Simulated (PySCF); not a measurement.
Intended: BeCl (SMILES [Be+][Cl]), charge +1, singlet, geometry from GFN2-xTB (such geometries of metal compounds can be far from the true shape), TPSS/6-31G* (PySCF).

Here is a job for PySCF.
```python
from pyscf import gto, scf, dft

mol = gto.Mole()
mol.atom = '''
    Be   -0.00000000   -0.00000000   -1.34550449
    Cl    0.00000000    0.00000000    0.31658929
'''
mol.basis = '6-31g*'
mol.charge = 1
mol.verbose = 4
mol.build()

mf = dft.RKS(mol)
mf.xc = 'tpss,lyp'
mf.kernel()
```

Output, abridged:

```
PySCF version 2.14.0

[INPUT] verbose = 4
[INPUT] num. atoms = 2
[INPUT] num. electrons = 20
[INPUT] charge = 1
[INPUT] spin (= nelec alpha-beta = 2S) = 0
[INPUT] symmetry False subgroup None
[INPUT] Mole.unit = angstrom
[INPUT] Symbol           X                Y                Z      unit          X                Y                Z       unit  Magmom
[INPUT]  1 Be     0.000000000000   0.000000000000  -1.345504490000 AA    0.000000000000   0.000000000000  -2.542634985473 Bohr   0.0
[INPUT]  2 Cl     0.000000000000   0.000000000000   0.316589290000 AA    0.000000000000   0.000000000000   0.598267052071 Bohr   0.0

nuclear repulsion = 21.64983154113
number of shells = 14
number of NR pGTOs = 78
number of NR cGTOs = 32
basis = 6-31g*
ecp = {}

******** <class 'pyscf.dft.rks.RKS'> ********
method = RKS
initial guess = minao
damping factor = 0
level_shift factor = 0
DIIS = <class 'pyscf.scf.diis.CDIIS'>
diis_start_cycle = 1
diis_space = 8
diis_damp = 0
SCF conv_tol = 1e-09
SCF conv_tol_grad = None
SCF max_cycles = 50
direct_scf = True
direct_scf_tol = 1e-13
XC library pyscf.dft.libxc version 7.1.2
    S. Lehtola, C. Steigemann, M. J. T. Oliveira, and M. A. L. Marques,  SoftwareX 7, 1–5 (2018)
XC functionals = tpss,lyp
    J. Tao, J. P. Perdew, V. N. Staroverov, and G. E. Scuseria,  Phys. Rev. Lett. 91, 146401 (2003)
    J. P. Perdew, J. Tao, V. N. Staroverov, and G. E. Scuseria,  J. Chem. Phys. 120, 6898 (2004)
    C. Lee, W. Yang, and R. G. Parr,  Phys. Rev. B 37, 785 (1988)
    B. Miehlich, A. Savin, H. Stoll, and H. Preuss,  Chem. Phys. Lett. 157, 200 (1989)
radial grids:
    Treutler-Ahlrichs [JCP 102, 346 (1995); DOI:10.1063/1.469408] (M4) radial grids

becke partition: Becke, JCP 88, 2547 (1988); DOI:10.1063/1.454033
pruning grids: <function nwchem_prune>
grids dens level: 3
symmetrized grids: False
atomic radii adjust function: <function treutler_atomic_radii_adjust>
small_rho_cutoff = 0
Set gradient conv threshold to 3.16228e-05
Initial guess from minao.
tot grids = 32608
init E= -475.184002720543
  HOMO = -0.374476844221598  LUMO = -0.153421983260227  gap/eV = 6.01521
cycle= 1 E= -474.646962848883  delta_E= 0.537  |g|= 0.286  |ddm|= 1.85
  HOMO = -0.494793445512104  LUMO = -0.468997929524651  gap/eV = 0.70193
cycle= 2 E= -474.452186648655  delta_E= 0.195  |g|= 0.815  |ddm|= 1.27
  HOMO = -0.548881100123828  LUMO = -0.43329549395761  gap/eV = 3.14524
cycle= 3 E= -474.682604107434  delta_E= -0.23  |g|= 0.0261  |ddm|= 0.865
  HOMO = -0.550416041757065  LUMO = -0.43304256403162  gap/eV = 3.19390
cycle= 4 E= -474.682713002375  delta_E= -0.000109  |g|= 0.0146  |ddm|= 0.0355
  HOMO = -0.549076872808331  LUMO = -0.431589631370734  gap/eV = 3.19699
cycle= 5 E= -474.682782187864  delta_E= -6.92e-05  |g|= 0.00114  |ddm|= 0.0184
  HOMO = -0.549418329474523  LUMO = -0.431779244391826  gap/eV = 3.20112
cycle= 6 E= -474.682782624352  delta_E= -4.36e-07  |g|= 0.000113  |ddm|= 0.00178
  HOMO = -0.549392592543319  LUMO = -0.43174883707315  gap/eV = 3.20125
cycle= 7 E= -474.682782629311  delta_E= -4.96e-09  |g|= 1.78e-05  |ddm|= 0.000243
  HOMO = -0.549390506911413  LUMO = -0.431753736951452  gap/eV = 3.20106
cycle= 8 E= -474.682782629454  delta_E= -1.44e-10  |g|= 4e-07  |ddm|= 2.6e-05
  HOMO = -0.549390740664916  LUMO = -0.431753830143009  gap/eV = 3.20106
Extra cycle  E= -474.682782629454  delta_E= -1.14e-13  |g|= 4.01e-07  |ddm|= 1.15e-06
converged SCF energy = -474.682782629454
```

### Question
What went wrong, and how is it mended?

### Answer
The correlation part of another functional was typed. The run ends without an error, but with the wrong result: -474.68278 Eh against -474.63551 Eh for the correct input (-29.66 kcal/mol). Signs: functional in use tpss,lyp in place of tpss. Mend: 'tpss'.
```diff
 mf = dft.RKS(mol)
-mf.xc = 'tpss,lyp'
+mf.xc = 'tpss'
 mf.kernel()
```
